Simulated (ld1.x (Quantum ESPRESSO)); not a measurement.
**Pseudopotential generation for U: TM, PBE, scalar-relativistic.**

Input for ld1.x (Quantum ESPRESSO) 7.5:

```
&input
   title='U', zed=92., rel=1, dft='PBE', iswitch=3,
   config='[Rn] 5f3 6d1 7s1.75 7p0.25',
   nld=4, rlderiv=4.55, eminld=-6.0, emaxld=5.0, deld=0.02
 /
 &inputp
   pseudotype=2, tm=.true., lloc=0,
   nlcc=.false.,
   file_pseudopw='U.UPF', file_wfcaegen='ae.wfc', file_wfcncgen='nc.wfc', file_beta='beta', file_chi='chi'
 /
4
6P  2  1   6.00   0.00  2.15  2.15  0.0
6D  3  2   1.00   0.00  4.20  4.20  0.0
5F  4  3   3.00   0.00  1.25  1.25  0.0
6S  1  0   2.00   0.00  2.05  2.05  0.0
 &test
   configts(1)='5f3 6s2 6p6 6d1 7s1.75 7p0.25'
 /
```

Command:

```bash
ld1.x < U.in > U.out
```

The program printed (shortened: banner, matrices, multipoles, cross overlaps and the repeated all-electron block are left out):

```
[... start of the log left out ...]
     Warning: convergence not achieved
     Computing logarithmic derivative in   4.52438
     Computing the partial wave expansion
       no projector for channel:   0
     R is outside the sphere for l=    1 j= 0.00
     R is outside the sphere for l=    2 j= 0.00
     R is outside the sphere for l=    3 j= 0.00

     ---------------------- Testing the pseudopotential ----------------------

     U
     scalar relativistic calculation

     atomic number is 92.00   valence charge is 14.00
     dft =PBE   lsd =0 sic =0 latt =0  beta=0.20 tr2=1.0E-14
     mesh =1291 r(mesh) =  99.80432 xmin = -7.00 dx = 0.01250

     n l     nl             e AE (Ry)        e PS (Ry)    De AE-PS (Ry)
     4 3     5F   1( 3.00)       -0.27188       -0.00000       -0.27188  !
     1 0     6S   1( 2.00)       -3.54448       -0.00000       -3.54448  !
     2 1     6P   1( 6.00)       -1.73477       -0.00000       -1.73476  !
     3 2     6D   1( 1.00)       -0.19168       -0.00000       -0.19168  !
     2 0     7S   1( 1.75)       -0.32796       -0.00000       -0.32796  !
     3 1     7P   1( 0.25)       -0.09758       -0.00000       -0.09758  !

     eps = 8.9E-02  iter =201

     Etot =  -55958.073534 Ry,  -27979.036767 Ha, -761348.376263 eV
     Etotps =    -4.307490 Ry,      -2.153745 Ha,     -58.606392 eV

     Ekin =      31.203126 Ry,      15.601563 Ha,     424.540155 eV
     Encl =     -37.721850 Ry,     -18.860925 Ha,    -513.231922 eV
     Ehrt =       5.132409 Ry,       2.566204 Ha,      69.829977 eV
     Ecxc =      -2.921174 Ry,      -1.460587 Ha,     -39.744601 eV

     ---------------------- End of pseudopotential test ----------------------
```

The run took about 3 s on one core of a shared server CPU.
